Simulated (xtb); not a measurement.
trans-dichloroethylene (C2H2Cl2), SMILES Cl/C=C/Cl. All values are semi-empirical tight-binding results from xtb (GFN2-xTB unless named), good for trends rather than for accurate numbers. Geometry optimised at GFN2-xTB.

Optimised geometry:

```xyz
6

Cl    -0.0502     2.1335     0.0000
C      0.4415     0.4931     0.0000
C     -0.4415    -0.4931     0.0000
Cl     0.0502    -2.1335     0.0000
H      1.5094     0.3416     0.0000
H     -1.5094    -0.3416     0.0000
```
Charge 0, spin multiplicity 1.

Problem. Estimate the properties. (Estimate from the structure and the level; the computed values follow.)

Solution. 
| Property | Value |
|---|---|
| point group as xtb finds it | C2h |
| orbital gap | 4.23 eV |
| dipole moment | 0.00 D |
| zero-point energy | 20.2 kcal/mol |
| G − E(el) at 298.15 K (modified RRHO) | 2.9 kcal/mol |
| static polarisability (D4 model) | 52.4 bohr³ |
| solvation energy, GFN2-xTB/ALPB(water) | -1.5 kcal/mol |
| solvation energy, GFN2-xTB/ALPB(dmso) | -4.2 kcal/mol |

Computed atomic charges and the Wiberg bond orders between heavy atoms:
charges (e) Cl1 -0.13, C2 0.04, C3 0.04, Cl4 -0.13, H5 0.09, H6 0.09. Bond orders Cl1–C2 1.01, C2–C3 1.85, C3–Cl4 1.01.
